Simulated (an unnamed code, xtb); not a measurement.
One start relaxed at several levels (xtb for GFN2-xTB, else the unnamed code in def2-TZVP; the unnamed code runs restricted): CH8OSi2 (intended: SMILES CO[SiH2][SiH3]), torsions set: C1-O2-Si3-Si4 = 0 deg, H5-C1-O2-Si3 = 60 deg, O2-Si3-Si4-H10 = 0 deg.

```xyz
12

C      0.6012     1.5324    -0.2499
O     -0.2148     1.1066    -1.3125
Si    -0.7898    -0.4904    -0.9684
Si     0.0101    -1.1759     1.0028
H      1.4754     0.8568    -0.1130
H      0.0066     1.4926     0.6856
H      0.9318     2.5871    -0.3845
H     -0.3150    -1.4073    -2.0148
H     -2.2612    -0.5256    -0.9453
H      0.8534    -0.1196     1.5817
H     -1.1096    -1.4643     1.9111
H      0.8121    -2.3925     0.8069
```
Charge 0, spin multiplicity 1.

Saddle points are followed down their imaginary modes. Bonds are judged by distance (1.2 times the sum of covalent radii, 1.32 for bridging hydrogen, 1.5 where pieces are held stiffly; atoms across a flat four-ring of two O, N, S or halogen bridges, and doubly bridged s-block atoms, are not joined).

```json
[
 {"level": "GFN2-xTB", "first stationary point": "first-order saddle, 42i cm⁻¹", "lowering from it (kcal/mol)": "0.2", "final structure": "same bonds", "point group": "C1", "C–O bonds (Å)": "1.390", "O–Si bonds (Å)": "1.629", "Si–Si bonds (Å)": "2.308", "lowest mode (cm⁻¹)": "41", "rough cost (core-s, shared machine)": "-"},
 {"level": "PBE", "first stationary point": "minimum", "lowering from it (kcal/mol)": "0.0", "final structure": "same bonds", "point group": "C1", "C–O bonds (Å)": "1.425", "O–Si bonds (Å)": "1.667", "Si–Si bonds (Å)": "2.362", "lowest mode (cm⁻¹)": "63", "rough cost (core-s, shared machine)": "300"},
 {"level": "B3LYP (VWN5)", "first stationary point": "minimum", "lowering from it (kcal/mol)": "0.0", "final structure": "same bonds", "point group": "C1", "C–O bonds (Å)": "1.419", "O–Si bonds (Å)": "1.652", "Si–Si bonds (Å)": "2.362", "lowest mode (cm⁻¹)": "62", "rough cost (core-s, shared machine)": "400"}
]
```

GFN2-xTB: Another start of this set ends 1.01 kcal/mol lower at this level (same bonds; that end against this one: sorted bond angles differing by up to 12°; C–O–Si–Si torsions 180° against 54°; Cs).
PBE: Another start of this set ends 0.29 kcal/mol lower at this level (same bonds; that end against this one: another conformation, C–O–Si–Si torsions 180° against 65°; Cs).
B3LYP (VWN5): Another start of this set ends 0.60 kcal/mol lower at this level (same bonds; that end against this one: another conformation, C–O–Si–Si torsions 180° against 68°; Cs).
